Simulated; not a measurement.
A set of 12 reactions (group exchange), with CCSD(T)/CBS values in kJ/mol:

| reaction | ΔE |
| --- | --- |
| `BC[SiH2]CC` + `O[SiH2]F` → `BC[SiH](O)F` + `CC[SiH3]` | -6.3 |
| `C[SiH2]S[SiH3]` + `[SiH3]Cl` → `C[SiH2][SiH2]Cl` + `[SiH3]S` | 69.0 |
| `C[O][Bi]([F])[Cl]` + CH₄ → `[CH3][Bi]([F])[Cl]` + CH₃OH | 61.7 |
| `I[SiH2]C1=NC1` + `[SiH3]CS` → `[SiH3]C[SiH2]I` + `SC1=NC1` | -31.9 |
| `[OH][GeH]([OH])[F]` + `CF` → `[OH][GeH]([OH])[CH2]F` + H–F | 103.0 |
| `N#[C][SnH2][C]#N` + CH₄ → `[CH3][SnH2][C]#N` + `C#N` | 27.3 |
| `CB[SiH2]SC` + `C=CBr` → `CB/C=C/Br` + `CS[SiH3]` | -46.8 |
| `ClB[SeH]` + `NBF` → `NB(F)[SeH]` + `BCl` | 32.1 |
| `BNCO` + `B[SiH2]C` → `B[SiH2]B` + `CNCO` | 237.8 |
| `CN[SiH](N)S` + `C/C=N/C` → `C[SiH](N)S` + `C/N=C/NC` | 38.9 |
| `[CH3][InH][SH]` + `[SiH2]1[SiH2][Se]1` → `C[SiH]1[SiH2][Se]1` + `[SH][InH2]` | -16.6 |
| `[GeH3][SiH2][GeH2][GeH3]` + `[SiH3][SiH3]` → `[SiH3][SiH2][GeH2][SiH2][GeH3]` + GeH₄ | 6.3 |

Calculated with an electronic-structure code (gas phase, PBE0-D4/def2-TZVP geometries, no zero-point term in ΔE). CCSD(T)/CBS adds triple-zeta CCSD(T) − MP2 to the extrapolated MP2 energy (def2 sets, frozen cores). This one scheme is used for every species. Double bonds are as drawn, so ΔE can hold a change between cis and trans. DFT in def2-TZVPP. B3LYP here is the variant with VWN-RPA as its local correlation; programs differ in this. def2 core potentials past Kr. For Bi, Br, Ge, I, In, Se, Sn outer-core shells are correlated without core-valence functions, which leaves a few kJ/mol of doubt a bond. Scalar relativity is left out up to krypton. Each species was taken in one conformer, which may not be the lowest.

**Question.** Give the mean, mean absolute and largest difference (level minus CCSD(T)/CBS, kJ/mol) for: PBE-D4, ωB97M-V, PBE, PBE0, B3LYP, HF/def2-TZVPP, MP2/def2-TZVPP, SCS-MP2/def2-TZVPP, CCSD/def2-TZVPP, HF/def2-QZVPP, MP2/def2-QZVPP, SCS-MP2/def2-QZVPP, HF/CBS(def2), MP2/CBS(def2). (Best estimate.)

**Answer.** The program gave:
| level | mean | mean absolute | largest |
| --- | --- | --- | --- |
| PBE-D4 | -4.3 | 6.5 | -17.0 |
| ωB97M-V | -0.6 | 3.4 | -7.2 |
| PBE | -3.8 | 6.0 | -17.5 |
| PBE0 | -3.7 | 5.2 | -13.6 |
| B3LYP | 0.0 | 5.2 | 13.2 |
| HF/def2-TZVPP | 2.1 | 9.0 | 32.7 |
| MP2/def2-TZVPP | 1.3 | 4.2 | 9.8 |
| SCS-MP2/def2-TZVPP | 2.3 | 3.9 | 10.3 |
| CCSD/def2-TZVPP | -0.1 | 2.6 | 6.6 |
| HF/def2-QZVPP | 2.6 | 9.1 | 35.0 |
| MP2/def2-QZVPP | 1.6 | 4.2 | 10.4 |
| SCS-MP2/def2-QZVPP | 2.6 | 3.8 | 9.2 |
| HF/CBS(def2) | 2.6 | 9.1 | 35.4 |
| MP2/CBS(def2) | 1.5 | 4.0 | 10.7 |

The largest T1 diagnostic in the set is 0.015, for `B[SiH2]B` (customary mark 0.02).

CCSD(T)/CBS is a level of theory with its own doubt, and the functionals carry their triple-zeta basis error, so these figures describe this set and don't rank the functionals.

Wall times of runs on species here (2 to 17 atoms): PBE-D4/def2-TZVPP single point (47 runs), 0.2 to 6.5 s each on 2 to 4 threads, plus one NVIDIA H100 GPU for 2 of the runs; wB97M-V/def2-TZVPP single point (47 runs), 0.55 s to 2.9 min each on 2 to 4 threads, plus one NVIDIA H100 GPU for 2 of the runs; MP2/def2-QZVPP single point (36 runs), 5.5 to 49 s each on 2 to 4 threads, plus one NVIDIA H100 GPU for 2 of the runs; PBE0-D4/def2-TZVP vibrational analysis (38 runs), 1.2 s to 7.8 min each on 2 to 4 threads, plus one NVIDIA H100 GPU for 2 of the runs. They ran on various AMD EPYC, Arm Neoverse and Intel Xeon processors (where recorded). Some hosts and some GPUs were shared, and the program was a development build.
